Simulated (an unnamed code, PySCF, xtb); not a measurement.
Donor–acceptor adduct: BFH2 (SMILES BF) (first 4 atoms) with NH3 (SMILES N); geometry from B3LYP-D3(BJ)/def2-TZVP, rigid monomers moved along the line of their centres of mass till B1···N5 is 2.31 Å.
(charge 0, multiplicity 1):
```xyz
8

B     -0.12648    -0.37308     1.43734
F      0.93690     0.37918     0.92207
H     -1.22101     0.09350     1.20950
H     -0.02571    -1.56617     1.25309
N     -0.07367    -0.27409     3.74695
H     -0.12392     0.70933     4.00095
H      0.83354    -0.62974     4.03781
H     -0.79799    -0.77811     4.25053
```

Monomers are frozen at their geometry in the pair; levels with a basis set take the counterpoise correction. Rows marked so take none.

Rows in 6-31G* carry no dispersion term and start afresh at each structure (6-31G* with six Cartesian d functions).

The values were computed with the unnamed code with Gaussian orbitals; PySCF for 6-31G* rows; xtb for the GFN methods. Each number belongs to the level named beside it.

One of these levels gives -670.1 meV for the interaction energy. Which?
A) PBE/def2-TZVPPD
B) BP86/6-31G* (no counterpoise)
C) GFN1-xTB
D) HF/6-31G*

C, GFN1-xTB. The others give -808.6 (HF/6-31G*), -892.4 (PBE/def2-TZVPPD), -1004.8 (BP86/6-31G* (no counterpoise))
